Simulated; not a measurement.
Results of a calculation; reference values are marked as such.
Ionisation of Am, [Rn] 5f7 7s2, to Am+, [Rn] 5f7 7s1, under several functionals. Dirac Kohn-Sham, spin-unpolarised, spherical densities, finite nucleus; open shells fill j = l - 1/2 first; a radial shooting solver on a logarithmic mesh with Libxc functionals. The NIST Atomic Spectra Database gives 5.974 eV (measured). Rank these functionals by the error of their Delta-SCF ionisation energy: BLYP; exchange-only B88; LDA (Slater exchange, VWN5 correlation); BP86; OLYP; LDA (Slater exchange, Perdew-Zunger correlation); HCTH/407.

Answer. From best to worst: OLYP 5.978 eV (+0.004); exchange-only B88 5.791 eV (-0.183); HCTH/407 6.316 eV (+0.343); BLYP 6.344 eV (+0.370); BP86 6.563 eV (+0.589); LDA (Slater exchange, VWN5 correlation) 6.618 eV (+0.644); LDA (Slater exchange, Perdew-Zunger correlation) 6.625 eV (+0.652). Spin polarisation and multiplet splitting are left out, so open shells lie too high by an amount that depends on their filling.

Beside tabulated values, note that spin-unpolarised runs miss the spin-polarisation part of the exchange energy of open shells.

Cost: 14 timed runs behind this took 0.19 to 0.22 s of wall time each (median 0.2 s), on one thread (processor not recorded).
